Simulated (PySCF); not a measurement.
**Peak assignment**

Geometry:
```
atom   x (Å)   y (Å)   z (Å)
  C1   3.701   0.653   0.441
  C2   2.497  -0.170   0.873
  C3   1.512  -0.432  -0.260
  P4   0.099  -1.521   0.275
  C5  -1.127  -1.152  -1.107
  C6  -1.611   0.129  -0.397
  C7  -3.089   0.454  -0.491
  C8  -1.059  -0.223   1.000
  H9   4.265   0.145  -0.358
 H10   3.394   1.638   0.052
 H11   4.394   0.828   1.279
 H12   2.834  -1.134   1.292
 H13   1.976   0.348   1.698
 H14   1.149   0.520  -0.683
 H15   2.020  -0.968  -1.082
 H16  -1.903  -1.935  -1.121
 H17  -0.728  -1.042  -2.127
 H18  -1.037   0.983  -0.793
 H19  -3.338   1.354   0.095
 H20  -3.700  -0.378  -0.104
 H21  -3.393   0.636  -1.534
 H22  -1.814  -0.725   1.627
 H23  -0.613   0.594   1.587
```

How the numbers were obtained: PBE0-D3(BJ)/def2-SVP geometry, NMR shieldings at KT3/pcSseg-1/GIAO, in PySCF 2.14.0 with density-fitted response routines (no solvent model, equivalent nuclei averaged, non-relativistic Hamiltonian, a single conformation).

δ = σ(ref) − σ, references computed at the same level: TMS for $^{13}$C, $^{1}$H.

(1) Assign these signals to the numbered atoms. $^{13}$C{$^{1}$H} NMR (computed): δ 40.6 (CH), 34.6 (CH2), 29.9 (CH2), 27.0 (CH3), 25.2 (CH2), 19.7 (CH3).

(2) Assign these signals to the numbered atoms. $^{1}$H NMR (600 MHz, computed): δ 3.45 (m, 1H), 1.76 (m, 2H), 1.52 (m, 2H), 1.51 (m, 2H), 1.33 (m, 2H), 1.15 (t, 3H), 1.05 (d, 3H).

## Answers

(1) 
40.6 → C6, sp3 CH in a ring: aliphatic region, no heteroatom directly attached
34.6 → C3, sp3 CH2 bonded to P
29.9 → C5/C8, sp3 CH2 bonded to P
27.0 → C7, methyl carbon: saturated and bonded to C and H only
25.2 → C2, sp3 CH2: aliphatic region, no heteroatom directly attached
19.7 → C1, methyl carbon: a saturated carbon with 1 carbon neighbour and no heteroatom attached

C7 and C2 lie closer than the usual error of such a calculation, so a measured spectrum could show them in the other order.

(2) 
3.45 → H18, hydrogen on an sp3 CH in a ring
1.76 → H14/H15, hydrogen on an sp3 CH2 bonded to P
1.52 → H16/H22, hydrogen on an sp3 CH2 bonded to P
1.51 → H17/H23, hydrogen on an sp3 CH2 bonded to P
1.33 → H12/H13, hydrogen on an sp3 CH2
1.15 → H9/H10/H11, hydrogen on a methyl carbon: far from electronegative atoms and π systems
1.05 → H19/H20/H21, hydrogen on a methyl carbon

H16/H22 and H17/H23; H9/H10/H11 and H19/H20/H21 lie closer than the usual error of such a calculation, so a measured spectrum could show them in the other order.

Splittings by $^{31}$P in the carbon and heteronuclear signals aren't shown, as no couplings were computed. Shifts are as computed, not scaled to solution data. Of 1211 compounds with measured shifts, 218 miss one by over three times the rms of a fit or turn the order of signals round; such compounds aren't used in these exercises. No couplings were computed; multiplicities are counted from neighbouring protons, with m where these are inequivalent, close in shift, in a saturated or five-membered ring or joined by F or P, and br s for small geminal =CH2 splittings.

Cost: the KT3/pcSseg-1 NMR shielding run behind this (23 atoms in its input) took 56 s on one thread of Arm Neoverse V1, with a peak memory of 0.87 GiB. The host was shared with other jobs, which can slow a run.
